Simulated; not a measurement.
Q: The mean radii <r> (bohr) of the occupied orbitals of an atom or ion are listed with their occupations. Calculated with a radial shooting solver on a logarithmic mesh with Libxc functionals: Dirac Kohn-Sham, BLYP, spin-unpolarised, spherical densities, finite nucleus; Fermi nuclear charge, rms radius of each element as measured or else 0.836 A^(1/3) + 0.57 fm.

orbital  occ.      <r>
1s1/2       2  0.01070
2s1/2       2  0.04394
2p1/2       2  0.03454
2p3/2       4  0.04705
3s1/2       2   0.1157
3p1/2       2   0.1074
3p3/2       4   0.1297
3d3/2       4   0.1108
3d5/2       6   0.1171
4s1/2       2   0.2487
4p1/2       2   0.2446
4p3/2       4   0.2860
4d3/2       4   0.2780
4d5/2       6   0.2894
4f5/2       6   0.2695
4f7/2       8   0.2749
5s1/2       2   0.4969
5p1/2       2   0.5074
5p3/2       4   0.5909
5d3/2       4   0.6325
5d5/2       6   0.6589
6s1/2       2    1.041
6p1/2       2    1.122
5f5/2       6   0.8041
5f7/2       7   0.8236
6p3/2       4    1.341
6d3/2       3    1.684

Name the element and its charge.

A: Z = 107, bohrium, charge +5: Bh5+ in [Rn] 5f(5/2: 6, 7/2: 7) 6d(3/2: 3, 5/2: 0). The 1s radius gives Z: for a bare nucleus <r> = (2 gamma + 1)/(2Z) with gamma = sqrt(1 - (Z/c)^2), 0.01051 bohr for Z = 107, and screening makes it slightly larger (0.01070 here). The occupations add up to 102, and the charge is Z minus that.

Run time: the run behind this took 0.16 s (wall time) on one thread (processor not recorded).
